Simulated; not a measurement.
Au4+, configuration [Xe] 4f14 5d7. Calculated with a radial shooting solver on a logarithmic mesh with Libxc functionals: scalar-relativistic Kohn-Sham, PBE, spin-polarised, spherical densities, point nucleus; open shells are filled with parallel spins first (spin-orbit coupling, left out, can overturn this in heavy ions).

Radial electron density D(r) = 4 pi r^2 rho(r):

r (bohr)  D(r) (e/bohr)  spin D(r)
0.002272          32.51  -0.000268
0.003006          45.66  -0.000371
0.003977          61.75  -0.000492
0.005263          79.49  -0.000619
0.007019          96.44  -0.000737
0.009287          107.3  -0.000827
0.01229           109.1  -0.000895
0.01626           102.7  -0.000890
0.02151           97.05  -0.000198
0.02869           105.8    0.00431
0.03796           130.2     0.0215
0.05023           148.0     0.0694
0.06646           136.3      0.163
0.08864           115.7      0.274
0.1173            126.6      0.273
0.1552            135.9     0.0889
0.2053            98.85   -0.00921
0.2739            75.28      0.344
0.3624            89.19      0.598
0.4794            71.59      0.142
0.6344            36.86      0.124
0.8461            22.98       1.59
1.119             16.63       2.79
1.481             8.326       2.24
1.96              2.658      0.928
2.614            0.4791      0.181
3.459           0.04300     0.0156
4.576          0.001307   0.000417

D(r) has 4 maxima, at r = 0.0113, 0.0519, 0.144, 0.374 bohr, and minima at 0.0217, 0.0930, 0.265 bohr, inside which lie 1.88, 11.00, 29.95 electrons.

Run time: the calculation behind this took 0.29 s of wall time on one thread (processor not recorded).
